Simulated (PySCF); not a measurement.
Electron correlation in No⁷⁴⁺ (nobelium, charge +74)

Starting occupation: [Ar] 3d10. Computed with PySCF 2.14 in an even-tempered Gaussian basis (17 s from 9.9 bohr⁻², ratio 2.6; 15 p from 13 bohr⁻², ratio 2.6; 10 d from 13 bohr⁻², ratio 2.6; 5 f from 13 bohr⁻², ratio 2.8), with X2C-1e with screened-nucleus spin-orbit coupling, Gaussian nucleus. Frozen: [Ar]; 10 electrons correlated; the 94 highest virtual spinors left out.

MP2 pair energies summed by pair of shells (mhartree):

```
       pair   energy  share (%)
3d3/2-3d5/2  -192.74       49.5
3d5/2-3d5/2  -137.09       35.2
3d3/2-3d3/2   -59.62       15.3
```

Total MP2 correlation energy: -389.45 mhartree.

The virtual space was cut to 70 spinors, which keep -384.82 of the -389.45 mhartree of MP2 correlation.

| level | correlation energy (mhartree) |
| --- | --- |
| CCSD | -382.41 |
| (T) | -0.07 |
| CCSD(T) | -382.48 |

Diagnostics: T1 = 2.4e-05, largest double amplitude 0.003.

Cost of the coupled-cluster step: 130 s of wall time on 1 thread of Neoverse-V1 (shared host), for 10 occupied and 70 virtual spinors.

At this charge the one-electron X2C treatment keeps the bare 1/r₁₂, with no two-electron picture change or Breit term. The effect here is smaller than on the frozen 1s shell.
